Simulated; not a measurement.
Species: Gd I. Configuration: [Xe] 4f7 5d1 6s2 (the NIST ground configuration).

Method: Dirac Kohn-Sham, PBE, spin-unpolarised, spherical densities, finite nucleus; open shells are shared between the two j in proportion to 2j + 1; Fermi nuclear charge, rms radius 5.1569 fm; computed with a radial shooting solver on a logarithmic mesh with Libxc functionals.

Energy parts (hartree):
| part | energy |
|---|---|
| total | -11279.2279 |
| kinetic | 12297.8224 |
| electron-nucleus | -27706.2824 |
| Hartree | 4379.0110 |
| exchange-correlation | -249.7789 |

Orbitals (lengths in bohr, moments of r in powers of bohr; <r^-3> diverges for s and p1/2; r(90%) holds 90 % of the orbital's charge):
orbital,occ.,eigenvalue (hartree),<r^-3>,<r^2>,r(90%)
1s1/2,2,-1839.023,-,0.0006550,0.0396
2s1/2,2,-303.5030,-,0.01022,0.144
2p1/2,2,-288.2091,-,0.007417,0.128
2p3/2,4,-262.6376,9903,0.008652,0.137
3s1/2,2,-67.28378,-,0.06815,0.358
3p1/2,2,-60.65169,-,0.06348,0.351
3p3/2,4,-55.40608,2099,0.07055,0.369
3d3/2,4,-43.94788,352.6,0.05633,0.341
3d5/2,6,-42.80508,313.5,0.05831,0.347
4s1/2,2,-13.55279,-,0.3451,0.794
4p1/2,2,-10.96977,-,0.3630,0.822
4p3/2,4,-9.80229,468.3,0.4016,0.864
4d3/2,4,-5.54551,66.81,0.4605,0.946
4d5/2,6,-5.33440,58.57,0.4758,0.962
5s1/2,2,-1.82450,-,2.000,1.92
5p1/2,2,-1.11434,-,2.541,2.19
5p3/2,4,-0.95457,63.06,2.882,2.34
4f5/2,3,-0.33464,8.264,0.9726,1.47
4f7/2,4,-0.30688,7.961,1.006,1.50
6s1/2,2,-0.15162,-,18.12,5.90
5d3/2,0.4,-0.09907,3.249,9.631,4.59
5d5/2,0.6,-0.08925,2.714,10.42,4.78
6p1/2,0,-0.05530,-,33.47,8.17
6p3/2,0,-0.04653,3.458,38.28,8.73

The highest occupied level is 5d5/2 at -2.428 eV. For comparison, the ionisation energy in NIST's Atomic Spectra Database is 6.150 eV (measured). In exact Kohn-Sham theory the highest level is minus the ionisation energy, but local and semilocal functionals leave it too shallow, through self-interaction and a potential that decays too fast; potentials with the right tail come closer. The electron density at the nucleus is 6.285e+05 e/bohr^3. Summed over all electrons, <r^2> = 82.81 bohr^2, which gives a Langevin (diamagnetic) susceptibility term of -65.6 x 10^-6 cm^3/mol.

Beside tabulated values, note that spin-unpolarised runs miss the spin-polarisation part of the exchange energy of open shells.

Cost: the calculation behind this took 0.18 s (wall time) on one thread (processor not recorded).
